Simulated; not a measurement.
Harmonic frequencies (cm⁻¹) at PBE0-D4/def2-TZVP from the program: 54, 59, 111, 175, 279, 286, 381, 620, 673, 714, 740, 828, 843, 848, 881, 929, 989, 1026, 1061, 1075, 1219, 1248, 1395, 2195, 2199, 2580, 2608, 2665, 2971, 3123.

Each molecule was computed in one conformer, which needn't be the lowest.

(1) Which molecule is it?
A. `BCB[SiH2]F`
B. `[CH3][GaH][CH]=O`
C. `B1[SiH2]S1`
D. `[CH3][InH]/[CH]=C\F`

## Answers

(1) A.

Wall times of runs on species here: PBE0-D4/def2-TZVP vibrational analysis (4 runs), 49 s to 3.4 min each. They ran on 2 to 4 threads of Arm Neoverse V1 or Intel Xeon Platinum 8375C (where recorded). Some shared hosts; development build.
